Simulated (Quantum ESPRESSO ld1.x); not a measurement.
The numbers below are computed, except where a source is named.
All-electron atom: Pa60+ in [Ar] 3d10 4s2 4p1 (the NIST ground configuration).

Code: ld1.x of Quantum ESPRESSO 7.5. Model: scalar-relativistic Kohn-Sham, LDA (Slater exchange, VWN5 correlation), spin-polarised, spherical densities, point nucleus; open shells are filled with parallel spins first.

Energy parts (hartree):
part                      energy
total                 -24171.175
kinetic                28799.850
electron-nucleus      -56577.207
Hartree                 3912.685
exchange-correlation    -306.503

Orbitals (lengths in bohr, moments of r in powers of bohr):
orbital,occ.,eigenvalue (hartree),<r^2>
1s up,1,-4285.33,0.0002697
1s down,1,-4285.27,0.0002697
2s up,1,-904.558,0.004021
2s down,1,-904.521,0.004021
2p up,3,-776.214,0.003572
2p down,3,-776.165,0.003572
3s up,1,-319.205,0.02495
3s down,1,-319.149,0.02494
3p up,3,-283.082,0.02631
3p down,3,-283.018,0.02630
3d up,5,-252.768,0.02153
3d down,5,-252.712,0.02152
4s up,1,-157.542,0.09528
4s down,1,-157.270,0.09523
4p up,1,-143.880,0.1037
4p down,0,-143.603,0.1037
4d up,0,-131.828,0.1012
4d down,0,-131.565,0.1012
5s up,0,-93.6150,0.2622
5s down,0,-93.4660,0.2628

The highest occupied level is 4p up at -3915.2 eV. Spin moment in Bohr magnetons: 1. For comparison, the ionisation energy in NIST's Atomic Spectra Database is 4161 eV (theoretical). In exact Kohn-Sham theory the highest level is minus the ionisation energy, but local and semilocal functionals leave it too shallow, through self-interaction and a potential that decays too fast; potentials with the right tail come closer. The density falls to 0.001 e/bohr^3 at r = 0.74 bohr. Summed over all electrons, <r^2> = 0.7472 bohr^2, which gives a Langevin (diamagnetic) susceptibility term of -0.592 x 10^-6 cm^3/mol.

Beside tabulated values, note that scalar-relativistic runs lack spin-orbit coupling.

Timing: the calculation behind this took 0.73 s of wall time on one thread (processor not recorded).
